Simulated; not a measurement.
Born–Oppenheimer molecular dynamics of F3GeH5Si (10 atoms, charge 0, multiplicity 1). It starts at the highest image of a converged band. Of that band: Neighbouring images differ by up to 2.5 eV, so the band resolves the path poorly. A vibrational analysis at the climbing image gives one clearly imaginary mode, 1574i cm⁻¹: a first-order saddle point.

Theory: RKS PBE-D4/def2-SVP.

| Quantity | Value |
| --- | --- |
| ensemble | NVE (velocity Verlet) |
| time step | 0.5 fs |
| steps asked | 200 |
| starting velocities drawn for | 100 K |
| seed | 5677 |

First frame:

```xyz
10
Properties=species:S:1:pos:R:3
Ge -0.398 -1.094 -0.023
Si 0.209 1.458 0.098
F -0.657 -2.820 -0.163
F -0.743 -0.957 1.692
F -1.431 -0.626 -1.364
H 1.047 -0.338 -0.254
H 1.323 -1.437 -0.426
H 1.203 1.823 1.167
H 0.610 2.067 -1.217
H -1.164 1.925 0.491
```

(1) What does the run give?

(2) What happens to the structure?

(3) How do temperature and energy run in time?

Results:

(1) The run went to its last step.

```json
{
 "steps done": "200",
 "time covered": "100 fs",
 "mean temperature over the second half": "2597 K",
 "spread of the potential energy over the second half": "17.2 meV per atom",
 "mean potential energy of the second half above the start": "-258.3 meV per atom"
}
```

The conserved energy stayed within 0.26 meV per atom of its start (net change -0.074 meV per atom), so the integration is sound. The system heated up, since it started high on the potential surface and ran downhill. A run of 0.1 ps of so small a system gives no equilibrium averages. The orbitals stay closed-shell, which can raise the energy where a bond breaks towards radicals; this wasn't checked here.

(2) The step under study would form Ge1–H7, Si2–H6 and break Ge1–Si2, H6–H7. These pairs go: Ge1–H7 1.80 → 13.12 Å, Si2–H6 2.01 → 12.72 Å, Ge1–Si2 2.63 → 2.55 Å, H6–H7 1.15 → 0.72 Å. In the last frame they stand as before the step (other bonds may differ from the relaxed reactants and products). Also parted: Ge1–H6 1.65 → 12.70 Å. It ends as F3GeH3Si + H2. Pairs count as bonded within 1.25 times the sum of covalent radii (0.12 Å more for H–H). This is one draw of velocities; another would differ in detail.

(3) 
| time (fs) | T (K) | potential energy less start (eV) | conserved less start (meV/atom) |
| --- | --- | --- | --- |
| 0.0 | 100 | 0.000 | 0.00 |
| 8.0 | 289 | -0.194 | 0.08 |
| 16.0 | 1636 | -1.588 | -0.02 |
| 24.0 | 1923 | -1.885 | 0.04 |
| 32.0 | 2015 | -1.980 | 0.06 |
| 40.0 | 2141 | -2.110 | 0.07 |
| 48.0 | 2208 | -2.179 | 0.09 |
| 56.0 | 2331 | -2.306 | 0.10 |
| 64.0 | 2456 | -2.435 | 0.10 |
| 72.0 | 2688 | -2.676 | 0.09 |
| 80.0 | 2774 | -2.765 | 0.07 |
| 88.0 | 2682 | -2.669 | 0.06 |
| 96.0 | 2534 | -2.516 | 0.04 |

Run time: 3.5 min on 2 threads of Intel(R) Xeon(R) 6975P-C (Granite Rapids) (shared host), peak memory 0.17 GiB.
